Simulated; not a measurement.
Species: Cs4+. Configuration: [Kr] 4d10 5s2 5p3. Calculated with a radial shooting solver on a logarithmic mesh with Libxc functionals: scalar-relativistic Kohn-Sham, PBE, spin-unpolarised, spherical densities, finite nucleus; Fermi nuclear charge, rms radius 4.8041 fm.

Local quantities along the radius. ELF = 1/(1 + alpha^2) is the electron localisation function; alpha = (tau - tau_W)/tau_unif compares the Pauli kinetic energy density with that of the uniform gas. tau is taken from the large components.

r (bohr)	ELF	alpha
0.002097	0.999	0.02550
0.002775	0.999	0.02782
0.003672	0.999	0.03170
0.004858	0.999	0.03811
0.006428	0.998	0.04897
0.008437	0.995	0.06770
0.01116	0.989	0.1047
0.01477	0.967	0.1833
0.01954	0.883	0.3649
0.02586	0.626	0.7723
0.03394	0.358	1.338
0.04491	0.358	1.338
0.05942	0.600	0.8168
0.07862	0.749	0.5786
0.1032	0.641	0.7490
0.1365	0.350	1.361
0.1807	0.450	1.106
0.239	0.734	0.6023
0.3163	0.679	0.6880
0.4151	0.222	1.870
0.5493	0.470	1.062
0.7268	0.769	0.5483
0.9616	0.566	0.8755
1.272	0.276	1.619
1.67	0.519	0.9621
2.21	0.702	0.6516
2.924	0.370	1.306
3.869	0.028	5.861
5.119	0.000	59.38

On this mesh the ELF has minima near r = 0.039, 0.16, 0.42, 1.3 bohr, which separate the shells, and maxima near 0.079 (0.75), 0.27 (0.76), 0.73 (0.77), 2.2 (0.70).

The run behind this took 0.1 s (wall time) on one thread (processor not recorded).
